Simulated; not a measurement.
def2 core potentials replace the inner electrons of Sn.

# Si12Sn2H20 nanodot, form with Sn on one chosen set of sites (charge 0, multiplicity 1)

Computed with PBE0-D3(BJ)/def2-SVP // PBE-D3(BJ)/def2-SVP.

| Item | Result |
|---|---|
| HOMO | -7.19 eV |
| dipole moment | 0.32 D |
| LUMO | -1.26 eV |
| HOMO–LUMO gap | 5.93 eV |
| vertical ionisation energy (Delta-SCF) | 8.32 eV |
| total energy | -3912.2423 Ha |
| cost | very roughly 40 core-minutes |

Bond lengths (Å): Sn1–Si2 2.590, Sn1–Si3 2.592, Sn1–Si7 2.590, Sn1–H15 1.736, Si2–Sn4 2.590, Si2–Si11 2.352, Si2–H16 1.511, Si3–Si5 2.355, Si3–Si12 2.352, Si3–H17 1.512, Sn4–Si6 2.592, Sn4–Si9 2.590, Sn4–H18 1.736, Si5–Si6 2.355, Si5–Si10 2.359, Si5–H19 1.513, Si6–Si14 2.352, Si6–H20 1.512, Si7–Si8 2.355, Si7–H21 1.509, Si7–H22 1.509, Si8–Si9 2.355, Si8–Si10 2.360, Si8–H23 1.513, Si9–H24 1.509, Si9–H25 1.509, Si10–H26 1.510, Si10–H27 1.510, Si11–Si13 2.360, Si11–H28 1.510, Si11–H29 1.510, Si12–Si13 2.357, Si12–H30 1.509, Si12–H31 1.510, Si13–Si14 2.357, Si13–H32 1.512, Si14–H33 1.509, Si14–H34 1.509. Bond angles (°): Si2–Sn1–Si3 105.6, Si2–Sn1–Si7 110.4, Si2–Sn1–H15 111.1, Si3–Sn1–Si7 107.8, Si3–Sn1–H15 110.0, Si7–Sn1–H15 111.6, Sn1–Si2–Sn4 106.2, Sn1–Si2–Si11 109.7, Sn1–Si2–H16 110.4, Sn4–Si2–Si11 109.7, Sn4–Si2–H16 110.4, Si11–Si2–H16 110.3, Sn1–Si3–Si5 109.6, Sn1–Si3–Si12 109.1, Sn1–Si3–H17 109.3, Si5–Si3–Si12 110.4, Si5–Si3–H17 108.2, Si12–Si3–H17 110.3, Si2–Sn4–Si6 105.6, Si2–Sn4–Si9 110.4, Si2–Sn4–H18 111.1, Si6–Sn4–Si9 107.8, Si6–Sn4–H18 110.0, Si9–Sn4–H18 111.6, Si3–Si5–Si6 111.4, Si3–Si5–Si10 110.3, Si3–Si5–H19 108.3, Si6–Si5–Si10 110.3, Si6–Si5–H19 108.3, Si10–Si5–H19 108.2, Sn4–Si6–Si5 109.6, Sn4–Si6–Si14 109.1, Sn4–Si6–H20 109.3, Si5–Si6–Si14 110.4, Si5–Si6–H20 108.2, Si14–Si6–H20 110.3, Sn1–Si7–Si8 109.6, Sn1–Si7–H21 109.2, Sn1–Si7–H22 110.5, Si8–Si7–H21 109.6, Si8–Si7–H22 109.8, H21–Si7–H22 108.1, Si7–Si8–Si9 109.6, Si7–Si8–Si10 111.1, Si7–Si8–H23 108.7, Si9–Si8–Si10 111.1, Si9–Si8–H23 108.7, Si10–Si8–H23 107.7, Sn4–Si9–Si8 109.6, Sn4–Si9–H24 109.2, Sn4–Si9–H25 110.5, Si8–Si9–H24 109.6, Si8–Si9–H25 109.8, H24–Si9–H25 108.1, Si5–Si10–Si8 113.7, Si5–Si10–H26 109.0, Si5–Si10–H27 109.0, Si8–Si10–H26 108.5, Si8–Si10–H27 108.5, H26–Si10–H27 108.0, Si2–Si11–Si13 111.6, Si2–Si11–H28 109.9, Si2–Si11–H29 109.9, Si13–Si11–H28 108.7, Si13–Si11–H29 108.7, H28–Si11–H29 108.0, Si3–Si12–Si13 109.8, Si3–Si12–H30 109.6, Si3–Si12–H31 110.5, Si13–Si12–H30 109.8, Si13–Si12–H31 108.9, H30–Si12–H31 108.3, Si11–Si13–Si12 111.7, Si11–Si13–Si14 111.7, Si11–Si13–H32 107.6, Si12–Si13–Si14 109.1, Si12–Si13–H32 108.3, Si14–Si13–H32 108.3, Si6–Si14–Si13 109.8, Si6–Si14–H33 109.6, Si6–Si14–H34 110.5, Si13–Si14–H33 109.8, Si13–Si14–H34 108.9, H33–Si14–H34 108.3.
Charge 0, spin multiplicity 1.
